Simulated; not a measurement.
Effect of the nuclear size on neutral radium, [Rn] 7s2. Calculated with a radial shooting solver on a logarithmic mesh with Libxc functionals: Dirac Kohn-Sham, LDA (Slater exchange, Perdew-Wang correlation), spin-unpolarised, spherical densities, finite nucleus; Fermi nuclear charge, rms radius 5.7211 fm. The rms radius is varied about that value; shifts are against it.

rms radius (fm)  total energy shift (eV)  density at nucleus (e/bohr^3)  1s1/2 shift (meV)  2s1/2 shift (meV)  5p1/2 shift (meV)  6s1/2 shift (meV)  6p1/2 shift (meV)  7s1/2 shift (meV)  7p1/2 (empty) shift (meV)
4.8343                             -70.6                      4.811e+06             -27700              -4470              0.671              -9.93               1.58             -0.526                      0.529
5.1948                             -42.6                      4.638e+06             -16700              -2700              0.402              -5.99              0.956             -0.318                      0.319
5.7211                                 0                      4.415e+06              0.000              0.000              0.000              0.000              0.000              0.000                      0.000
6.1044                              32.3                      4.272e+06              12700               2040             -0.298               4.54             -0.723              0.241                     -0.242
6.6079                              76.3                      4.102e+06              29900               4820             -0.695               10.7              -1.71              0.568                     -0.571

Slopes of the eigenvalues against <r^2> in GHz/fm^2, as finite differences over the two radii next to the reference (eigenvalue slopes, not the field-shift constants of lines): 1s1/2 691000, 2s1/2 111000, 5p1/2 -16.5, 6s1/2 248, 6p1/2 -39.5, 7s1/2 13.1, 7p1/2 (empty) -13.2.

Timing: 5 timed runs behind this took 0.25 s of wall time each, on one thread (processor not recorded).
